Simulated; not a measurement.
Reactions of `CO[Si](O)([SiH3])Br`.

Program: an electronic-structure code. Geometries: PBE0-D4/def2-TZVP. ΔE: electronic, gas phase. CCSD(T)/CBS is the MP2 limit (def2-TZVPP, def2-QZVPP) plus CCSD(T) − MP2 in def2-TZVPP, frozen cores. This one scheme is used for every species. Functionals use def2-TZVPP. Elements past krypton have def2 core potentials. For Br, Sn outer-core shells are correlated without core-valence functions, which leaves a few kJ/mol of doubt a bond. Scalar relativity is left out up to krypton. One conformer a species, not always the lowest.

| reaction | CCSD(T)/CBS(def2) (kJ/mol) |
| --- | --- |
| `CO[Si](O)([SiH3])Br` + `OB(O)O` → `OB(O)O[SiH3]` + `CO[SiH](O)Br` | -92 |
| `CO[Si](O)([SiH3])Br` + `CB(C)S` → `CSB(C)C` + `O[Si](O)([SiH3])Br` | -45 |
| `CO[Si](O)([SiH3])Br` + `N[Si]N` → `CO[Si](N)(O)[SiH3]` + `N[Si]Br` | ? |
| `CO[Si](O)([SiH3])Br` + `[NH2][SnH]([F])[Cl]` → `C[NH][SnH]([F])[Cl]` + `O[Si](O)([SiH3])Br` | -12 |
| `CO[Si](O)([SiH3])Br` + `F[Si]1(Cl)CO1` → `O[Si]([SiH3])(Cl)Br` + `CO[Si]1(F)CO1` | -4 |
| `CO[Si](O)([SiH3])Br` + `O[SiH](F)CCl` → `O[SiH](F)C[SiH3]` + `CO[Si](O)(Cl)Br` | -183 |
| `CO[Si](O)([SiH3])Br` + `OC(F)[SiH3]` → `FC([SiH3])O[SiH3]` + `CO[SiH](O)Br` | ? |
| `CO[Si](O)([SiH3])Br` + `C=C(O)Cl` → `C=C(Cl)O[SiH3]` + `CO[SiH](O)Br` | -91 |
| `CO[Si](O)([SiH3])Br` + `C[N]1[CH2][AlH]1` → `C[N]1[AlH][CH]1[SiH3]` + `CO[SiH](O)Br` | -9 |
| `CO[Si](O)([SiH3])Br` + `C#N` → `CO[SiH](O)Br` + `N#C[SiH3]` | ? |

(1) Fill in the missing values. (Estimate.)

Largest T1 diagnostic: 0.015, for `C[N]1[CH2][AlH]1`.

## Answers

(1) Computed: `CO[Si](O)([SiH3])Br` + `N[Si]N` → `CO[Si](N)(O)[SiH3]` + `N[Si]Br`: -0.5 kJ/mol; `CO[Si](O)([SiH3])Br` + `OC(F)[SiH3]` → `FC([SiH3])O[SiH3]` + `CO[SiH](O)Br`: -84.7 kJ/mol; `CO[Si](O)([SiH3])Br` + `C#N` → `CO[SiH](O)Br` + `N#C[SiH3]`: -41.3 kJ/mol.

Wall times of runs on species here (3 to 15 atoms): PBE0-D4/def2-TZVPP single point (26 runs), 0.3 to 13 s each on 2 to 4 threads, plus one NVIDIA H100 GPU for 3 of the runs; PBE0-D4/def2-TZVP vibrational analysis (17 runs), 3.6 s to 5.2 min each on 2 to 4 threads. They ran on various AMD EPYC, Arm Neoverse and Intel Xeon processors (where recorded). Some hosts and some GPUs were shared, so the times are rough. The program was a development build.
